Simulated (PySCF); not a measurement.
Si(Me)(OH)2(PH2) (CH7O2PSi), SMILES C[Si](O)(O)P. Atoms are numbered in the order given.

```xyz
12

C      1.9529     0.0539    -0.5167
Si     0.2279     0.2610     0.1508
O     -0.4363     1.7270    -0.2839
O      0.3858     0.1158     1.8032
P     -1.3117    -1.2117    -0.5922
H      2.3567    -0.9347    -0.2509
H      1.9663     0.1516    -1.6125
H      2.6269     0.8148    -0.0904
H      0.1070     2.5034    -0.1158
H     -0.4342     0.1534     2.3054
H     -1.0553    -0.9228    -1.9671
H     -0.3967    -2.3090    -0.5512
```

Geometry: PBE0-D3(BJ)/def2-SVP. This is a generated structure with no PubChem entry under its InChIKey; it may be hypothetical. One conformer was computed; it need not be the lowest.

Method: PySCF with PBE0/def2-TZVP.

ESP charges are fitted to the potential on shells at 1.4 to 2.0 van der Waals radii. Atomic charges (e):

```tsv
atom	IAO	ESP fit	meta-Löwdin	Löwdin	Mulliken
C1	-0.77	-0.92	-0.64	-0.45	-0.49
Si2	1.31	0.94	1.20	-0.20	___
O3	-0.81	-0.70	-0.76	-0.12	___
O4	-0.81	-0.69	-0.76	-0.12	___
P5	-0.15	-0.34	-0.20	0.08	___
H6	0.17	0.24	0.14	0.14	0.14
H7	0.16	0.20	0.14	0.13	0.14
H8	0.16	0.25	0.13	0.13	0.14
H9	0.37	0.42	0.35	0.18	0.32
H10	0.37	0.41	0.35	0.18	0.33
H11	0.00	0.10	0.03	0.03	0.09
H12	-0.01	0.08	0.02	0.03	0.08
```

Task: Some entries are withheld; supply them. (An estimate is asked for; the answer gives what the named calculation found.)

Result: 
- Si2, Mulliken: 0.57
- O3, Mulliken: -0.52
- O4, Mulliken: -0.52
- P5, Mulliken: -0.28

Task: Give the Mayer and Wiberg (Löwdin basis) orders of the bonds. (The exact figures need the calculation; the answer reports its results.)

Result: 
```
bond    Mayer  Wiberg
------  -----  ------
C1–Si2   0.98    1.19
Si2–O3   1.19    1.64
Si2–O4   1.20    1.64
Si2–P5   1.05    1.29
C1–H6    0.94    0.90
C1–H7    0.95    0.90
C1–H8    0.94    0.89
O3–H9    0.88    1.02
O4–H10   0.88    1.02
P5–H11   0.94    0.97
P5–H12   0.94    0.97
```
